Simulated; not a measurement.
A series at Sn: from `C[O][Sn]([NH2])([O]C)[O]C`, ligands are replaced one by one, each step taking up H₂ and setting free CH₃OH; n counts the steps. PBE0-D4/def2-TZVP geometries. Each molecule was computed in one conformer, which needn't be the lowest.

CBS adds triple-zeta CCSD(T) − MP2 to the MP2 limit, frozen cores; atoms without spin–orbit coupling. Elements past krypton have def2 core potentials. Outer-core shells of Sn are correlated without core-valence functions. Spin–orbit coupling is left out.

```json
{"n": "0", "molecule": "`C[O][Sn]([NH2])([O]C)[O]C`", "atomization energy, CCSD(T)/CBS (kJ/mol)": "?"}
{"n": "1", "molecule": "`C[O][SnH]([NH2])[O]C`", "atomization energy, CCSD(T)/CBS (kJ/mol)": "5273.7"}
{"n": "2", "molecule": "`C[O][SnH2][NH2]`", "atomization energy, CCSD(T)/CBS (kJ/mol)": "3570.2"}
{"n": "3", "molecule": "`[NH2][SnH3]`", "atomization energy, CCSD(T)/CBS (kJ/mol)": "1866.8"}
```

Question: By hand: fit a straight line y = ȳ + b (n − n̄) to the 3 given rows and predict n = 0.

Answer: n̄ = 2.000, ȳ = 3570.23; Σ(n − n̄)(y − ȳ) = -3406.90, Σ(n − n̄)² = 2.000, so b = -1703.45 kJ/mol a step. Prediction: 3570.23 + (-1703.45) × (-2.000) = 6977.1 kJ/mol.

Question: By hand: compare with the computed value, 6973.7 kJ/mol, and give the steps along the whole series.

Answer: The line misses by -3.4 kJ/mol (computed minus predicted). Steps: -1700.0, -1703.5, -1703.4 kJ/mol.

The steps differ by at most 3.5 kJ/mol, 0.2 % of a mean step, so the ligands' effects nearly add and a line is close. The miss is 0.1 % of the series' range. The energies themselves are unsure by some kJ/mol a bond, though much of that is common to the series.

Wall times of runs on species here (7 to 19 atoms): PBE0-D4/def2-TZVP relaxation (4 runs), 12 to 36 s each on 2 to 4 threads, plus one NVIDIA H100 GPU for 2 of the runs; PBE0-D4/def2-TZVP vibrational analysis (2 runs), 56 s to 2.2 min each on 2 to 4 threads. They ran on AMD EPYC 7R13 or Arm Neoverse V2 (where recorded). Some hosts and some GPUs were shared, so the times are rough. The program was a development build.
